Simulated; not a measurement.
[Mn(C5H4Me)2]+ (C₁₂H₁₄Mn⁺), 27 atoms. Hardware: 2 threads of AMD EPYC 7R13 on a shared host and a share (18 GiB) of an NVIDIA H100 80GB HBM3.

Correlated methods freeze 17 core orbitals; core or outer-core shells of Mn are correlated, in sets that lack core-valence functions. Single mean-field runs in def2-TZVP are fitted with def2-universal-jkfit.

(1) How many basis functions does each of these runs have, and roughly what does it cost? LDA (SPW92)/def2-TZVP, charge 1 quintet, energy, from earlier orbitals; PBE0-D4/def2-TZVP, charge 2 doublet, energy, from earlier orbitals; PBE-D4/def2-SVP, charge 1 triplet, energy, from earlier orbitals; PBE-D4/def2-SVP, charge 2 doublet, relaxation, 13 steps; MP2/def2-TZVP, charge 1 quintet, energy, from earlier orbitals; PBE0-D4/def2-TZVP, charge 1 singlet, energy, from earlier orbitals; PBE0-D4/def2-TZVP, charge 2 quartet at the geometry of the charge 1 triplet, energy; PBE-D4/def2-TZVP, charge 1 singlet, energy, from earlier orbitals; PBE-D4/def2-TZVP, charge 2 doublet, energy, from earlier orbitals; r2SCAN-D4/def2-TZVP, charge 1 quintet, energy, from earlier orbitals; B3LYP-D4/def2-TZVP, charge 0 doublet at the geometry of the charge 1 triplet, energy, from earlier orbitals; PBE0-D4/def2-TZVP, charge 0 quartet at the geometry of the charge 1 triplet, energy.

Results:

(1) Other jobs shared the machine, so times can vary by a factor of up to 3.

```csv
run,functions,fitting or Cholesky vectors,wall time,peak host memory (GiB)
"LDA (SPW92)/def2-TZVP, charge 1 quintet, energy, from earlier orbitals",501,1416,4.7 s,1
"r2SCAN-D4/def2-TZVP, charge 1 quintet, energy, from earlier orbitals",501,1416,6 s,1.3
"PBE-D4/def2-SVP, charge 1 triplet, energy, from earlier orbitals",269,3135,7 s,0.99
"B3LYP-D4/def2-TZVP, charge 0 doublet at the geometry of the charge 1 triplet, energy, from earlier orbitals",501,1416,8 s,1.1
"PBE-D4/def2-TZVP, charge 1 singlet, energy, from earlier orbitals",501,1416,8.5 s,0.97
"MP2/def2-TZVP, charge 1 quintet, energy, from earlier orbitals",501,3513,8.5 s,1.1
"PBE0-D4/def2-TZVP, charge 1 singlet, energy, from earlier orbitals",501,1416,10 s,0.96
"PBE0-D4/def2-TZVP, charge 0 quartet at the geometry of the charge 1 triplet, energy",501,1416,10 s,1.1
"PBE-D4/def2-TZVP, charge 2 doublet, energy, from earlier orbitals",501,1416,11 s,1.1
"PBE0-D4/def2-TZVP, charge 2 quartet at the geometry of the charge 1 triplet, energy",501,1416,12 s,1.1
"PBE0-D4/def2-TZVP, charge 2 doublet, energy, from earlier orbitals",501,1416,17 s,1.1
"PBE-D4/def2-SVP, charge 2 doublet, relaxation, 13 steps",269,3135,73 s,0.95
```
